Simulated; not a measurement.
Reactions of BrClH₄N₂Si (`N[Si](N)(Cl)Br`).

Gas-phase electronic energies from the program, PBE0-D4/def2-TZVP geometries. CCSD(T)/CBS is the MP2 limit (def2-TZVPP, def2-QZVPP) plus CCSD(T) − MP2 in def2-TZVPP, frozen cores. This one scheme is used for every species. Functionals use def2-TZVPP. For Br, Ge outer-core shells are correlated without core-valence functions, which leaves a few kJ/mol of doubt a bond. Scalar relativity is left out up to krypton. One conformer a species, not always the lowest.

```tsv
reaction	PBE-D4 (kJ/mol)	CCSD(T)/CBS(def2) (kJ/mol)
`N[Si](N)(Cl)Br` + H₂ → `N[SiH](N)Cl` + HBr	85	84
`N[Si](N)(Cl)Br` → `ClBr` + `N[Si]N`	449	476
`N[Si](N)(Cl)Br` → `Cl[Si]Br` + `NN`	429	468
`N[Si](N)(Cl)Br` + `C=C` → `C=C[Si](N)(N)Br` + HCl	95	96
`N[Si](N)(Cl)Br` + HCl → `N[Si](N)(Cl)Cl` + HBr	-5	-4
`N[Si](N)(Cl)Br` + `O[SiH]1[O][GeH2]1` → `N[Si](N)(O)Br` + `Cl[SiH]1[O][GeH2]1`	-7	-8
`N[Si](N)(Cl)Br` + `C=C` → `C=C[Si](N)(N)Cl` + HBr	91	94
`N[Si](N)(Cl)Br` + H₂O → `N[Si](O)(Cl)Br` + NH₃	-32	-33
`N[Si](N)(Cl)Br` + H–F → `N[Si](N)(F)Cl` + HBr	-47	-53
`N[Si](N)(Cl)Br` + NH₃ → `N[Si](N)(N)Cl` + HBr	43	41
```

Largest T1 diagnostic: 0.014, for `O[SiH]1[O][GeH2]1`.

Wall-clock times of runs on species here: MP2/def2-QZVPP single point (11 runs), 3.8 to 61 s each. They ran on 2 to 4 threads of various AMD EPYC, Arm Neoverse and Intel Xeon processors (where recorded), plus one NVIDIA H100 GPU for 3 of the runs. Some shared hosts and GPUs; development build.
